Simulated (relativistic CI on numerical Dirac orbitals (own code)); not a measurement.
One change at a time: Hs¹⁰²⁺

Base calculation: Dirac-Coulomb-Breit CI, KLI orbitals optimised for each configuration, model QED, unscaled Slater integrals.

Configurations in the expansion (outside the closed core 1s2): 2s²2p², 2s2p³, 2p⁴, 2s²2p3s, 2s²2p3p, 2s²2p3d, 2p³3s, 2p³3p, 2s2p²3s, 2p³3d, 2s2p²3p, 2s²2p4s, 2s²2p4p, 2s2p²3d, 2s²2p4d, 2s²3s², 2s²2p4f, 2s²3s3p, 2s²3s3d, 2s²2p5s, 2s²3p², 2s²2p5p, 2s²2p5d, 2s²2p5f, 2s²2p5g, 2s²3p3d, 2s²3d², 2s2p3s², 2s2p²4s, 2s2p²4p, 2s2p3s3p, 2s2p²4d, 2s2p²4f, 2s2p3s3d, 2s2p3p², 2s2p3p3d. Levels of other configurations are missing.

Variants: (1) configuration mixing switched off. Shifts of the energy above 2s²2p² ³P0, in eV, for the lowest level and the first level of each name with at least 55 % of one term (blank where a level changes its place among those of its configuration and J or its character, or is not in the variant):

```csv
Level,Base,Δ(1)
2s²2p² ³P0,0.0,0.0
2s²2p² ³P1,9163.3,-4.0
2s²2p² ¹D2,9174.1,-4.0
2s²2p² ³P2,18446.6,+3.8
2s²2p² ¹S0,18560.5,+5.0
2s2p³ ³D°3,18907.1,-6.0
2s2p³ ³P°0,19053.7,-5.8
2s2p³ ¹D°2,19087.4,-5.4
2s2p³ ³P°1,19095.1,-5.7
2p⁴ ³P2,19683.6,-14.5
2p⁴ ¹S0,19799.3,-15.6
2s²2p3s ³P°0,27367.3,-1.6
2s²2p3s ³P°1,27369.3,-3.1
2s²2p3p ³D1,27516.1,-3.6
```

At this charge energies of transitions that change n are usually good to better than 1 %, and those within a shell (Δn = 0) to a few per cent.

Ionisation energy from the two ground configurations alone: base 47294 eV. The NIST ASD value (theoretical) is 47300 eV.

LS names give the leading component of a level, which can be under half, so a name can repeat, a term be missing and a line seem to break the LS rules.

Run times: two timed runs behind this took 3.7 s of wall time each, on one thread (processor not recorded).
